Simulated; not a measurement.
Ideal-gas functions of C$_{2}$H$_{3}$BSeZn (`C=[C]1[Zn][BH][Se]1`) at 298.15 K and 1 bar, from a frequency run at PBE0-D4/def2-TZVP.

Molar mass 182.21 g/mol, point group Cs (symmetry number 1), electronic degeneracy 1, moments of inertia 158.025, 267.692, 425.717 u Å². Harmonic wavenumbers (cm⁻¹, unscaled): 128, 222, 230, 322, 420, 507, 517, 651, 699, 701, 797, 930, 1039, 1411, 1674, 2702, 3128, 3205.

Use S(trans) = R[1.5 ln M + 2.5 ln T − 1.1517]; rotational temperatures θ = 24.2544 K / I; S(rot) = R[ln(√π/σ · √(T³/θAθBθC)) + 1.5]; for each mode x = 1.438777 ν̃/T, S = R[x/(eˣ − 1) − ln(1 − e⁻ˣ)] and H = RT x/(eˣ − 1); 1 cm⁻¹ = 0.0119627 kJ/mol; R = 8.31446 J/(mol·K).

Task: By hand: the entropy, in J/(mol·K).

Result: Translation 173.8. Rotation: θ = 0.1535, 0.0906, 0.057 K, giving 118.0. Vibration, mode by mode: 12.45, 8.13, 7.86, 5.44, 3.73, 2.68, 2.58, 1.55, 1.29, 1.28, 0.88, 0.52, 0.33, 0.07, 0.02, 0.00, 0.00, 0.00, in all 48.8. Electronic 0.0. Sum 340.6 J/(mol·K).

Task: By hand: H − E and G − E in kJ/mol, counted from the electronic energy.

Result: Zero-point energy ½ × 19283 × 0.0119627 = 115.3; thermal vibration 8.8; translation, rotation and pV give 4 RT = 9.9. H − E = 134.0 kJ/mol, and G − E = 134.0 − 298.15 × 340.6/1000 = 32.5 kJ/mol.

Vibration gives 14 % of the entropy, 12.5 J/(mol·K) of it from the mode under 150 cm⁻¹: soft modes count most, and the harmonic formula is weakest for them.

Wall-clock times of runs on this molecule (8 atoms): PBE0-D4/def2-TZVP relaxation, 30 s; PBE0-D4/def2-TZVP vibrational analysis, 69 s. They ran on one NVIDIA H100 GPU, with 2 threads of AMD EPYC 7R13. The hosts and some GPUs were shared, and the program was a development build.
